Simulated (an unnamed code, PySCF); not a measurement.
CI3, SMILES I[C+](I)I, charge +1.

Coordinates come from a PBE0-D3(BJ)/def2-SVP optimisation. The def2 effective core potentials stand for the cores of I; spin–orbit coupling is left out.

Vertical ionisation energy (IE) and electron affinity (EA) in eV. Rows of orbital energies are one-electron estimates. Where ΔSCF, EOM or ADC give a negative EA the extra electron is unbound and the value depends on the basis.

```csv
level,IE,EA
"−ε(HOMO), −ε(LUMO), B3LYP/def2-TZVP (PySCF)",12.08,9.10
"−ε(HOMO), −ε(LUMO), PBE/def2-TZVP (PySCF)",11.18,9.57
"ΔSCF, PBE0/def2-TZVPD (unnamed code), final states of multiplicity 2 and 2",?,?
"ΔSCF, PBE/def2-TZVPD (unnamed code), final states of multiplicity 2 and 2",13.76,7.11
```

Problem. Some entries are withheld; supply them. (Estimate from the structure and the level; the computed values follow.)

Solution. 
- ΔSCF, PBE0/def2-TZVPD (unnamed code), final states of multiplicity 2 and 2, IE: 14.19
- ΔSCF, PBE0/def2-TZVPD (unnamed code), final states of multiplicity 2 and 2, EA: 7.48

Problem. What vertical singlet–triplet gap does ΔSCF give with PBE0/def2-TZVPD (unnamed code) and with PBE/def2-TZVPD (unnamed code)? (Estimate from the structure and the level; the computed values follow.)

Solution. 1.63 and 1.59 eV (triplet above singlet where positive).
